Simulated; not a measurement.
The numbers below are computed, except where a source is named.
Valence configurations of Rf I (all share [Rn]). Level of theory: Dirac Kohn-Sham, PBEsol, spin-unpolarised, spherical densities, point nucleus; open shells fill j = l - 1/2 first (a radial shooting solver on a logarithmic mesh with Libxc functionals). Energies are relative to 5f14 6d2 7s2; eigenvalues in eV.

| valence | E (eV) | e(5f5/2) | e(5f7/2) | e(6d3/2) | e(7p1/2) | e(7p3/2) |
|---|---|---|---|---|---|---|
| 5f14 6d2 7s2 | 0.000 | -18.136 | -15.157 | -2.418 | - | - |
| 5f14 6d2 7s1 7p1 | 3.905 | -19.342 | -16.361 | -3.329 | -2.438 | - |
| 5f13 6d3 7s2 | 14.644 | -22.977 | -19.882 | -3.324 | - | - |
| 5f14 6d3 7s1 | 3.355 | -17.248 | -14.271 | -2.003 | - | - |
| 5f13.5 6d2.5 7s2 | 6.845 | -20.554 | -17.517 | -2.875 | - | - |
| 5f13 6d3 7s1 7p1 | 18.817 | -24.174 | -21.079 | -4.274 | -2.539 | - |
| 5f14 6d1 7s2 7p1 | 0.938 | -20.573 | -17.589 | -3.968 | -2.625 | - |
| 5f14 7s2 7p2 | 2.731 | -23.251 | -20.260 | - | -3.380 | - |
| 5f14 7s1 7p3 | 9.025 | -25.330 | -22.336 | - | -4.331 | -2.612 |
| 5f14 6d1 7s1.5 7p1.5 | 3.046 | -21.177 | -18.192 | -4.414 | -2.890 | - |

NIST lists [Rn] 5f14 6d2 7s2 as the ground configuration; this level of theory agrees among the configurations tried. The energies are those of spherical spin-averaged densities, not of single terms.

Run times: 10 timed runs behind this needed 0.23 to 0.25 s of wall time each (median 0.24 s), on one thread (processor not recorded).
